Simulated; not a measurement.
Input:

Input:
```yaml
crystal:
  periodic: [false, false, false]
  atoms:
    - {symbol: O, position_ang: [-1.29736548, 0.95437683, 0.35818968]}
    - {symbol: C, position_ang: [-0.86902835, 0.07029536, -0.36861758]}
    - {symbol: B, position_ang: [0.67256538, -0.14630227, -0.45264912]}
    - {symbol: F, position_ang: [1.53000965, -0.76070056, 0.29653957]}
    - {symbol: H, position_ang: [-1.53981979, -0.47897051, -1.05942239]}
basis:
  gaussian:
    orbitals: def2-TZVPD
hamiltonian:
  xc: {name: BHLYP}
magnetization: {spin_polarized: true, initial_magnetization: 1}
output: {forces: true}
```

**Question.** What final total energy does it print?

**Answer.** -238.56628 Eh (BHLYP/def2-TZVPD). The basis has 163 functions.

It need not be the lowest isomer of its formula.
